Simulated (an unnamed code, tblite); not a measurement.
Removing and adding an electron: Cu(SMe2)(OMe) (C3H9CuOS). Charge 0, multiplicity 1. Geometry: r2SCAN-D4/def2-SVP. The unnamed code, gas phase; energy differences of separate SCF runs; the oxidised species was run as a doublet alone; the reduced species was run as a doublet alone.

```xyz
15

Cu   -0.562    0.142    0.521
S     0.706   -1.126   -0.632
C     2.414   -0.619   -0.240
C     0.594   -0.517   -2.348
H     2.537    0.465   -0.370
H     3.118   -1.171   -0.880
H     2.588   -0.883    0.812
H     0.793    0.564   -2.391
H     1.304   -1.068   -2.983
H    -0.432   -0.713   -2.686
O    -1.550    1.293    1.435
C    -2.622    0.971    2.246
H    -3.473    0.484    1.710
H    -3.046    1.888    2.713
H    -2.369    0.290    3.095
```

The xTB rows come from tblite. B3LYP takes the VWN-RPA correlation. Correlated methods freeze 18 core orbitals. The rows differ in basis, and correlated rows in double-zeta sets carry the largest basis error. In CCSD on the charge 1 doublet the largest single amplitude is 0.16, so its Hartree–Fock determinant may place the open shell otherwise than the density functionals do. HOMO above LUMO, or a gap near zero within one spin, warns that the state may not be the lowest or that an electron is smeared out.

| level | −HOMO (eV) | vertical IE (eV) | −LUMO (eV) | vertical EA (eV) | HOMO–LUMO gap (eV) | IE − EA (eV) | remarks |
| --- | --- | --- | --- | --- | --- | --- | --- |
| GFN2-xTB | 8.85 | 12.14 | 6.44 | 3.56 | 2.41 | 8.57 | – |
| HF/def2-SVP | – | 5.87 | – | – | – | – | – |
| PBE-D4/def2-TZVP | 4.21 | 7.38 | 1.29 | – | 2.91 | – | – |
| PBE0-D4/def2-TZVP | 5.48 | 7.42 | 0.40 | – | 5.08 | – | – |
| PBE0-D4/def2-TZVPD | 5.57 | – | 0.70 | -0.42 | 4.87 | – | HOMO above zero (-1 doublet) |
| CCSD/def2-SVP | – | 7.06 | – | – | – | – | – |

Problem. Estimate the rows for GFN1-xTB, PBE-D4/def2-TZVPD, B3LYP-D4/def2-TZVP, B3LYP-D4/def2-TZVPD, MP2/def2-SVP, CCSD(T)/def2-SVP.

Solution. 
```tsv
level	−HOMO (eV)	vertical IE (eV)	−LUMO (eV)	vertical EA (eV)	HOMO–LUMO gap (eV)	IE − EA (eV)	remarks
GFN1-xTB	9.90	12.73	6.82	3.76	3.08	8.97	–
PBE-D4/def2-TZVPD	4.32	–	1.49	-0.31	2.83	–	HOMO above zero (-1 doublet), gap within one spin near zero (-1 doublet)
B3LYP-D4/def2-TZVP	5.29	7.53	0.65	–	4.65	–	–
B3LYP-D4/def2-TZVPD	5.39	–	0.94	-0.35	4.45	–	HOMO above zero (-1 doublet)
MP2/def2-SVP	–	7.53	–	–	–	–	–
CCSD(T)/def2-SVP	–	7.11	–	–	–	–	–
```

   A HOMO above zero means that the electron is unbound at that level or that self-interaction error raises the level; the energy of removing that electron tells which. Raw xTB energy differences between charge states are shifted by several eV; the methods need an empirical correction for them. A negative affinity means that the extra electron isn't bound; its size then hangs on the basis.

Cost (inputs of 15 atoms), wall time on Arm Neoverse V1: PBE-D4/def2-TZVP single point in the unnamed code (2 runs), 4.7 to 17 s each on 4 threads; B3LYP-D4/def2-TZVP single point in the unnamed code (2 runs), 6.5 to 33 s each on 4 threads; PBE0-D4/def2-TZVP single point in the unnamed code (2 runs), 6.5 to 39 s each on 4 threads; B3LYP-D4/def2-TZVPD single point in the unnamed code (2 runs), 12 to 57 s each on 4 threads; PBE0-D4/def2-TZVPD single point in the unnamed code (2 runs), 11 s to 2.1 min each on 4 threads. The times give a sense of scale, and aren't a controlled comparison. The hosts were shared with other jobs. The unnamed code was a development build.
